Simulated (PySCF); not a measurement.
Br3In, triplet, geometry from GFN2-xTB (such geometries of metal compounds can be far from the true shape) (a higher spin typed on purpose: for a closed-shell molecule this is an excited state) (all electrons, no relativity).

Input for PySCF:
```python
from pyscf import gto, scf, dft

mol = gto.M(
    atom='''
In   -0.312214    0.348297    0.722579
Br   -1.817276   -1.601366   -0.491829
Br    0.135348    2.032527   -1.399741
Br    2.119028   -0.918777    0.879960
''',
    basis='sto-3g',
    charge=0,
    spin=2,
    verbose=4,
)

mf = dft.UKS(mol)
mf.xc = 'b3lyp5'
mf.grids.atom_grid = (99, 590)
mf.grids.prune = None
mf.kernel()
```

### Question
Predict the Mulliken (on the basis functions themselves) charges in atom order from PySCF with B3LYP5/STO-3G.

### Answer
In1 0.44, Br2 -0.15, Br3 -0.15, Br4 -0.15

### Question
Predict the nuclear repulsion energy from B3LYP5/STO-3G.

### Answer
1451.8393 Eh

### Question
Estimate the total energy that B3LYP5/STO-3G returns for this input.

### Answer
-13322.2523 Eh

These values belong to the state on which the SCF converged, which isn't shown to be the lowest.
